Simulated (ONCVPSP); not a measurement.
# Logarithmic derivatives: Ge, ONCV

```
Element                 : germanium (Ge)
Generator               : ONCVPSP 4.0.1
Type                    : optimised norm-conserving Vanderbilt (ONCV)
Functional              : PBEsol
Relativity              : scalar-relativistic
Frozen core             : [Ar]
Valence charge          : 14
Reference configuration : 3d10 4s2 4p2
Partial waves           : 4s: rc 1.50 bohr, ncon 5, nbas 10, qcut 3.7 1/bohr, 1 projector; 4p: rc 1.90 bohr, ncon 3, nbas 7, qcut 3.9 1/bohr, 1 projector; 3d: rc 1.25 bohr, ncon 4, nbas 9, qcut 12.5 1/bohr, 2 projectors, debl 1.5 Ha
Local potential         : polynomial inside 0.80 bohr (lpopt 5, dvloc0 0 Ha)
Core correction         : none
```

The phase is arctan(r·R′/R) of the radial function R(r), unwrapped; energies in Ha, scanned from -3 to 5 Ha. A pole is an energy at which the radial function vanishes at the test radius. The pseudo phase is shifted by a multiple of π to meet the all-electron one at the reference energy, and phase errors are pseudo minus all-electron; the curves can meet again beyond the range given. Levels narrower than the energy grid can be missing from the lists of poles.

```csv
channel,radius (bohr),reference energy (Ha),"poles, all-electron","poles, pseudo",unbroken range about the reference energy with phases within 0.05 rad,phase error 1 Ha above the reference energy (rad)
s,1.52,-0.43,3.87,2.84,below 2.3,-0.014
p,1.93,-0.14,2.03,"-0.40, 2.14",above -0.3,+0.013
d,1.27,-1.08,-0.51,-0.51,the whole range,+0.000
```

Note: ghosts flagged at negative energy: s at -217.5 eV, p at -10.8 eV; no localised positive-energy state flagged. A true bound ghost makes a file unfit for plane-wave use.

Phases in the p channel:

| E (Ha) | all-electron | pseudo |
| --- | --- | --- |
| -2.98 | 1.275 | 4.405 |
| -2.54 | 1.234 | 4.364 |
| -2.10 | 1.175 | 4.303 |
| -1.66 | 1.084 | 4.207 |
| -1.22 | 0.922 | 4.035 |
| -0.78 | 0.573 | 3.664 |
| -0.34 | -0.174 | -0.113 |
| 0.10 | -0.894 | -0.888 |
| 0.54 | -1.224 | -1.212 |
| 0.98 | -1.384 | -1.371 |
| 1.42 | -1.480 | -1.467 |
| 1.86 | -1.548 | -1.534 |
| 2.30 | -1.604 | -1.590 |
| 2.74 | -1.658 | -1.642 |
| 3.18 | -1.718 | -1.700 |
| 3.62 | -1.799 | -1.776 |
| 4.06 | -1.932 | -1.902 |
| 4.50 | -2.225 | -2.188 |
| 4.94 | -3.066 | -3.086 |

Time and hardware: the ONCVPSP run behind this took 4.4 s of wall time on one thread (processor not recorded).
